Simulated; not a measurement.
The numbers below are computed, except where a source is named.
Correlation energies from several functionals, in hartree. Species: Mc [Rn] 5f14 6d10 7s2 7p3; B3+ [He]; Ne3+ [He] 2s2 2p3. Code: a radial shooting solver on a logarithmic mesh with Libxc functionals. Model: non-relativistic Kohn-Sham, LDA (Slater exchange, Perdew-Wang correlation), spin-polarised, spherical densities, point nucleus. Every spin shell is full or empty, so the densities are truly spherical. Functionals are evaluated on that one density, not self-consistently.

| functional | Mc | B3+ | Ne3+ |
|---|---|---|---|
| PW92 | -12.518 | -0.16219 | -0.50977 |
| VWN5 | -12.566 | -0.16307 | -0.51271 |
| Chachiyo | -12.395 | -0.15905 | -0.49307 |
| PBE | -7.6173 | -0.046404 | -0.19873 |
| PBEsol | -8.4605 | -0.059452 | -0.24085 |
| LYP | -6.3915 | -0.049847 | -0.22683 |
| P86 | -8.5151 | -0.052607 | -0.22179 |
| PW91 | -8.1357 | -0.055215 | -0.22488 |
| AM05 | -11.885 | -0.14136 | -0.45587 |
| OP (B88) | -6.3068 | -0.069128 | -0.22958 |
| TPSS | -7.6093 | -0.047399 | -0.20420 |
| revTPSS | -7.6621 | -0.049777 | -0.21117 |
| B95 | -9.5411 | -0.060116 | -0.23371 |
| Tao-Mo | -7.4842 | -0.032206 | -0.17219 |

Timing: 3 timed runs behind this took 0.07 to 0.4 s of wall time each, on one thread (processor not recorded).
